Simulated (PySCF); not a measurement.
Gas-phase reaction: SiH₂Br₂ + F₂ + HF → 2 BrF + SiH₃F

Energies from PySCF (xtb for GFN2), thermal terms from the rigid-rotor harmonic-oscillator model, ideal gas at 1 bar. † marks an energy on the PBE0/def2-TZVP geometry and frequencies; other levels use their own. CCSD(T) freezes the core. All species are closed-shell singlets. Br: all electrons, no relativistic terms. CCSD(T) isn't extrapolated to the basis-set limit.

CCSD(T)/def2-SVP† gives ΔH°(298 K) = 24 kJ.

Problem. What do GFN2-xTB, CCSD(T)/def2-TZVPP†, M06-2X/def2-TZVP† give?

Solution. GFN2-xTB: -109 kJ; CCSD(T)/def2-TZVPP†: 0 kJ; M06-2X/def2-TZVP†: -16 kJ. For scale, ΔH°(298 K) is 24 kJ at this level, -18 kJ at ωB97M-V/def2-TZVP†, and runs from -109 to 32 kJ over the 20 levels computed.
